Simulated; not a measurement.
Start from `N=[C]1[AlH][CH]1F` and change one atom or group to get `N=[C]1[CH2][AlH]1`.

PBE0-D4/def2-TZVP geometries, multiplicity 1. Each molecule was computed in one conformer, which needn't be the lowest.

```tsv
property	`N=[C]1[AlH][CH]1F`
HOMO–LUMO gap (PBE/def2-TZVPP) / eV	2.37
HOMO energy (ωB97M-V/def2-TZVPP) / eV	-8.64
LUMO energy (B3LYP/def2-TZVPP) / eV	-2.38
HOMO–LUMO gap (ωB97M-V/def2-TZVPP) / eV	8.17
HOMO energy (PBE0/def2-TZVPP) / eV	-6.50
HOMO energy (B3LYP/def2-TZVPP) / eV	-6.31
```

Give the same properties after the change, and the shifts. (Best estimate.)

The program gave:
```tsv
property	`N=[C]1[CH2][AlH]1`	shift
HOMO–LUMO gap (PBE/def2-TZVPP) / eV	2.30	-0.07
HOMO energy (ωB97M-V/def2-TZVPP) / eV	-8.26	0.38
LUMO energy (B3LYP/def2-TZVPP) / eV	-2.08	0.30
HOMO–LUMO gap (ωB97M-V/def2-TZVPP) / eV	8.09	-0.08
HOMO energy (PBE0/def2-TZVPP) / eV	-6.12	0.38
HOMO energy (B3LYP/def2-TZVPP) / eV	-5.94	0.37
```

With PBE0 the HOMO rises by 0.38 eV and the LUMO rises by 0.31 eV, so the gap narrows by about 0.07 eV. PBE moves the HOMO by 0.35 eV and ωB97M-V by 0.38 eV.

B3LYP here is the variant with VWN-RPA as its local correlation; programs differ in this.

Wall times of runs on species here (8 atoms): PBE0-D4/def2-TZVPP single point (2 runs), 2.6 to 3.4 s each; PBE0-D4/def2-TZVP vibrational analysis (2 runs), 98 s to 2.7 min each. They ran on 2 threads of Arm Neoverse V1 or Intel Xeon Platinum 8375C. The hosts were shared, and the program was a development build.
